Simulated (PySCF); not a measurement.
A GIAO shielding run with PySCF 2.14 (density fitting, non-relativistic, gas phase) on SMILES CC[SiH2]S[SiH3], C2H10SSi2:

```
$ OMP_NUM_THREADS=1 python probes_run.py task.json out

{"job": {"kind": "nmr", "xc": "PBE0", "basis": "pcSseg-1"}, "charge": 0, "multiplicity": 1}
C     -2.749199    -0.393773    -0.286861
C     -1.624519     0.278688     0.489321
Si     0.083786    -0.157463    -0.197011
S      1.508375     0.887531     1.033211
Si     3.392370     0.336546     0.181727
H     -3.720205    -0.126714     0.126372
H     -2.729659    -0.090868    -1.331022
H     -2.649588    -1.475922    -0.249321
H     -1.766520     1.360716     0.464337
H     -1.684644    -0.012875     1.539621
H      0.262734     0.293638    -1.577115
H      0.373013    -1.588476    -0.104428
H      4.351708     1.038839     1.013589
H      3.528830    -1.112500     0.257793
H      3.419106     0.770622    -1.209471
```

Hardware: 1 thread of an Intel Xeon, shared host. The job also computes population analyses, field gradients.

Question: How large is the calculation?

Answer: 66 electrons, 156 basis functions and 881 auxiliary functions.

Question: How long does it take, and how much memory does it need?

Answer: 58 s of wall time, with 12 SCF cycles and 4 response iterations; peak memory 0.72 GiB. Times on a shared host scatter by some tens of per cent.
